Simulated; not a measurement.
Reaction (ligand exchange at a B–C bond): `O[SiH2]CBS` + `BS` → `BSBS` + `C[SiH2]O`

Program: an electronic-structure code. Geometries: PBE0-D4/def2-TZVP. ΔE: electronic, gas phase. CBS: MP2 limit from def2 TZ/QZ plus the TZ coupled-cluster correction, frozen cores. This one scheme is used for every species. DFT in def2-TZVPP. Each species was taken in one conformer, which may not be the lowest.

`O[SiH2]CBS`:

Cartesian coordinates in Å:
```
O 0.583 0.201 -2.232
Si 0.482 -0.954 -1.061
C -0.823 -0.549 0.233
B -0.489 0.780 0.945
S 0.331 0.759 2.532
H 0.871 1.078 -1.977
H 1.789 -1.141 -0.374
H 0.108 -2.197 -1.777
H -0.857 -1.418 0.900
H -1.764 -0.484 -0.323
H -0.708 1.840 0.437
H 0.477 2.083 2.698
```

`BS`:

```xyz
5

B    -0.524   -0.206    0.138
S     0.585    1.014   -0.491
H    -1.679    0.086    0.123
H    -0.129   -1.251    0.550
H     1.747    0.358   -0.320
```

`BSBS`:

Cartesian coordinates in Å:
```
B 0.530 -0.550 -1.781
S -0.958 -0.304 -0.827
B -0.313 0.238 0.780
S -1.496 0.600 2.061
H 1.600 -0.352 -1.298
H 0.387 -0.917 -2.906
H 0.856 0.345 0.963
H -0.606 0.941 3.007
```

`C[SiH2]O`:

```xyz
9

C    -0.898   -0.103   -0.748
Si    0.326    0.389    0.568
O     1.328   -0.852    0.999
H    -1.569    0.732   -0.971
H    -1.505   -0.950   -0.421
H    -0.395   -0.381   -1.678
H    -0.377    0.766    1.819
H     1.120    1.553    0.078
H     1.968   -1.152    0.354
```

```
             level  ΔE (kJ/mol)  difference from CCSD(T)/CBS
           PBE0-D4        -35.9                          1.7
               PBE        -37.7                         -0.1
            r2SCAN        -37.2                          0.4
              PBE0        -37.7                         -0.1
     HF/def2-TZVPP        -39.6                         -2.0
SCS-MP2/def2-TZVPP        -38.9                         -1.3
   CCSD/def2-TZVPP        -34.7                          2.9
CCSD(T)/def2-TZVPP        -35.3                          2.3
     MP2/CBS(def2)        -41.8                         -4.2
    CCSD/CBS(def2)        -37.0                          0.6
       CCSD(T)/CBS        -37.6                            0
```

Largest T1 diagnostic among the species: 0.015.

CCSD(T)/CBS has its own doubt, a few kJ/mol and more with outer-core shells, so smaller differences from it don't rank the levels.

Wall times of runs on species here (5 to 12 atoms): PBE0-D4/def2-TZVPP single point (4 runs), 0.55 to 2.8 s each on 2 to 4 threads; PBE0-D4/def2-TZVP relaxation (4 runs), 4.1 to 26 s each on 2 to 4 threads; CCSD(T)/def2-TZVPP single point (4 runs), 1.5 to 56 s each on 2 to 4 threads; PBE0-D4/def2-TZVP vibrational analysis (3 runs), 8 s to 2.1 min each on 2 threads. They ran on various AMD EPYC and Intel Xeon processors (where recorded). Some hosts were shared, so the times are rough. The program was a development build.
